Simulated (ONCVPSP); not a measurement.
Pu (Z = 94) ONCV: all-electron and pseudo phase curves

ONCVPSP 4.0.1 input, shortened (lines: element, Z, core and valence counts, functional; n l f; lmax; l rc ep ncon nbas qcut; lloc lpopt rc5 dvloc0; l nproj debl; icmod fcfact rcfact), BLYP, scalar-relativistic:

```
  Pu 94.00   13    5  -106131      upf
    1    0    2.00
    2    0    2.00
    2    1    6.00
    3    0    2.00
    3    1    6.00
    3    2   10.00
    4    0    2.00
    4    1    6.00
    4    2   10.00
    4    3   14.00
    5    0    2.00
    5    1    6.00
    5    2   10.00
    5    3    5.50
    6    0    2.00
    6    1    6.00
    6    2    0.50
    7    0    2.00
    3
    0    2.70    0.00    4    9    4.60
    1    2.80    0.00    4    7    3.90
    2    3.25    0.00    4    9    3.80
    3    1.65    0.00    4    8   10.20
    4    5    1.60    6.00
    0    2    2.70
    1    2    0.60
    2    2    0.80
    3    2    3.30
    0    0.00    0.00
```

In the p channel the program set the typed energies aside and used -0.857, 0.250 Ha.

The phase is arctan(r·R′/R) of the radial function R(r), unwrapped; energies in Ha, scanned from -3 to 5 Ha. A pole is an energy at which the radial function vanishes at the test radius. The pseudo phase is shifted by a multiple of π to meet the all-electron one at the reference energy, and phase errors are pseudo minus all-electron; the curves can meet again beyond the range given. Levels narrower than the energy grid can be missing from the lists of poles.

Q: For each channel, where are the poles, and over which energies does the pseudopotential scatter like the atom?

A:

| channel | radius (bohr) | reference energy (Ha) | poles, all-electron | poles, pseudo | unbroken range about the reference energy with phases within 0.05 rad | phase error 1 Ha above the reference energy (rad) |
| --- | --- | --- | --- | --- | --- | --- |
| s | 2.75 | -0.15 | -1.80, 1.76 | -1.80, 1.70, 3.66 | below 2.4 | -0.002 |
| p | 2.85 | -0.86 | -0.70, 2.53 | -0.70, 2.45 | below 3.3 | -0.000 |
| d | 3.31 | -0.06 | 0.29, 2.62 | 0.29, 2.60 | below 3.6 | -0.000 |
| f | 1.67 | -0.12 | 0.68 | 0.68 | the whole range | +0.000 |

Phases in the p channel:

| E (Ha) | all-electron | pseudo |
| --- | --- | --- |
| -2.98 | 1.384 | 1.384 |
| -2.54 | 1.359 | 1.359 |
| -2.10 | 1.320 | 1.320 |
| -1.66 | 1.244 | 1.244 |
| -1.22 | 0.930 | 0.930 |
| -0.78 | -1.479 | -1.479 |
| -0.34 | -1.787 | -1.787 |
| 0.10 | -2.049 | -2.049 |
| 0.54 | -3.011 | -3.012 |
| 0.98 | -4.232 | -4.234 |
| 1.42 | -4.512 | -4.514 |
| 1.86 | -4.621 | -4.625 |
| 2.30 | -4.686 | -4.692 |
| 2.74 | -4.736 | -4.750 |
| 3.18 | -4.787 | -4.824 |
| 3.62 | -4.858 | -5.012 |
| 4.06 | -5.004 | -7.095 |
| 4.50 | -5.719 | -7.704 |
| 4.94 | -7.377 | -7.807 |

Cost: the ONCVPSP run behind this took 6 s of wall time on one thread (processor not recorded).
